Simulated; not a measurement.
Reaction (formal hydrolysis of the Al–Al bond): `[BH2][AlH][AlH][CH3]` + H₂O → `[BH2][AlH][OH]` + `[CH3][AlH2]`

Computed with an electronic-structure code on PBE0-D4/def2-TZVP structures; ΔE is electronic, products minus reactants. CCSD(T)/CBS adds triple-zeta CCSD(T) − MP2 to the extrapolated MP2 energy (def2 sets, frozen cores). This one scheme is used for every species. Functionals use def2-TZVPP. Each species was taken in one conformer, which may not be the lowest.

```csv
level,ΔE (kJ/mol)
r2SCAN0-D4,-129.1
BLYP,-133.4
CCSD(T)/def2-SVP,-140.7
HF/CBS(def2),-152.0
```

Task: What does CCSD(T)/CBS give? (Best estimate.)

Result: The calculation gave: -130.5 kJ/mol. The listed levels differ from it by 1.4, -2.9, -10.2, -21.5 kJ/mol.

Largest T1 diagnostic among the species: 0.013.

From BLYP to BHLYP (50 % exact exchange), in def2-TZVPP and without D4, ΔE moves by −11.8 kJ/mol. At CCSD(T), def2-SVP lies −10.1 kJ/mol from the extrapolated value and def2-TZVPP −0.3 kJ/mol. Leaving LDA and LC-ωPBE aside and taking each functional with its dispersion term where it has one, the values, not all of them listed here, spread over 39.7 kJ/mol, from CAM-B3LYP-D4 to PBE-D4.

CCSD(T)/CBS has its own doubt, a few kJ/mol and more with outer-core shells, so smaller differences from it don't rank the levels.

Wall-clock times of runs on species here (3 to 11 atoms): CCSD(T)/def2-SVP single point (4 runs), 0.15 to 3.8 s each; PBE0-D4/def2-TZVP vibrational analysis (4 runs), 0.8 s to 3.4 min each. They ran on 2 threads of Arm Neoverse V1 (where recorded). Some hosts were shared, so the times are rough. The program was a development build.
